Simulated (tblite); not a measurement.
Problem. What does the GFN2-xTB structure of `[SiH3][C@@H]1CC[Si@H]1[SiH2]Cl` look like in three dimensions?

Solution. 
```
atom  x, y, z in Å
Si1   -1.384    2.039   -0.787
C2    -0.473    0.383   -0.676
C3    -1.366   -0.874   -0.577
C4    -0.578   -1.692    0.460
Si5    0.483   -0.156    0.907
Si6    2.789   -0.283    0.899
Cl7    3.520   -0.403   -0.986
H8    -2.265    2.182    0.376
H9    -0.401    3.125   -0.805
H10   -2.196    2.088   -2.006
H11    0.187    0.295   -1.544
H12   -1.501   -1.385   -1.530
H13   -2.355   -0.622   -0.192
H14   -0.014   -2.496   -0.008
H15   -1.197   -2.137    1.235
H16   -0.018    0.499    2.131
H17    3.329   -1.450    1.602
H18    3.431    0.892    1.489
```

Orientation and origin are arbitrary. Atoms count from 1 in this order. The 4-membered ring C2–C3–C4–Si5 has internal angles of 76.0° to 100.3° (sum 358°, against 360° for a flat polygon); it is puckered, 0.09 Å rms from its mean plane, widest ring torsion 13°. Si5 (SiH silicon) has angles from 76.0° to 120.5°. Si6 (chlorine-bound silicon) is distorted tetrahedral (angles from 105.3° to 114.2°). The C–Si distances run from 1.894 Å (Si1–C2, drawn single) to 1.926 Å (C2–Si5, drawn single), a spread of 0.032 Å.

Bonds between heavy atoms (Å): Si1–C2 1.894, C2–C3 1.545, C3–C4 1.538, C4–Si5 1.919, Si5–Si6 2.309, Si6–Cl7 2.025, C2–Si5 1.926.

The geometry is computed with GFN2-xTB (gas phase).

Point group: C1 (no symmetry element, even within 0.4 Å). Its lowest GFN2-xTB frequency is 10i cm⁻¹, too small to tell a flat minimum from a shallow saddle. One conformer, not necessarily the lowest (C4–Si5–Si6–Cl7 72°, Si1–C2–C3–C4 -139°, C2–C3–C4–Si5 13°, C3–C4–Si5–Si6 -128°, Si1–C2–Si5–C4 132°). 3 starts were optimised and ended at 0.00, 0.04 and 0.25 kcal/mol (GFN2-xTB); the lowest of these is shown.

The run took 1.9 s of wall time on one thread, Arm Neoverse N1 (aarch64), shared host. That covers the optimisation of the geometry.
